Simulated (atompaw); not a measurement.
**Scattering properties, PAW (atompaw) potential for uranium (U)**

atompaw 4.2.0.5 input, output lines left out:

```
U 92
GGA-PBESOL scalarrelativistic loggrid 2001 logderivrange -6 5 276
7 7 6 5 0 0
7 1 0
6 2 2
5 3 2
0 0 0
c
c
c
c
c
v
v
c
c
c
c
v
v
c
c
c
v
c
v
3
3.00 2.30 2.75 2.60
n
n
y
0.7
n
y
4.1
n
modrrkj vanderbiltortho besselshape
bessel
1.65
3.00
2.95
3.00
3.00
3.00
3.00
3.00
```

The phase is arctan(r·u′/u) with u = r·R(r), unwrapped; energies in Ry, scanned from -6 to 5 Ry. A pole is an energy at which the radial function vanishes at the test radius. The pseudo phase is shifted by a multiple of π to meet the all-electron one at the reference energy, and phase errors are pseudo minus all-electron; the curves can meet again beyond the range given. Levels narrower than the energy grid can be missing from the lists of poles. n/a: not evaluated, since a narrow level or a reset projector energy made the automatic matching unsafe.

Problem. For each channel, where are the poles, and over which energies does the pseudopotential scatter like the atom?

Solution.

```tsv
channel	radius (bohr)	reference energy (Ry)	poles, all-electron	poles, pseudo	unbroken range about the reference energy with phases within 0.05 rad	phase error 1 Ry above the reference energy (rad)
s	3.01	-0.34	-3.67, 2.39	-3.67, 2.02	below 2.4	-0.017
p	3.01	-0.09	-1.64, 4.18	-1.64, 3.97	the whole range	-0.006
d	3.01	-0.23	0.75	0.75, 4.19	below 2.3	-0.000
f	3.01	-0.47	-0.37, 3.82	0.36	n/a	n/a
```

Phases in the d channel:

```
E (Ry)  all-electron  pseudo
 -6.00         1.430   1.429
 -5.52         1.424   1.422
 -5.04         1.416   1.415
 -4.56         1.407   1.406
 -4.08         1.396   1.395
 -3.60         1.383   1.382
 -3.12         1.366   1.365
 -2.64         1.343   1.342
 -2.16         1.311   1.309
 -1.68         1.258   1.257
 -1.20         1.155   1.154
 -0.72         0.846   0.844
 -0.24        -0.637  -0.637
  0.24        -1.385  -1.385
  0.72        -1.564  -1.564
  1.20        -1.657  -1.657
  1.68        -1.734  -1.738
  2.16        -1.828  -1.852
  2.64        -1.994  -2.167
  3.12        -2.453  -3.886
  3.60        -3.691  -4.536
  4.08        -4.293  -4.690
  4.56        -4.483  -4.776
```

Time and hardware: the atompaw run behind this took 25 s of wall time on one thread (processor not recorded).
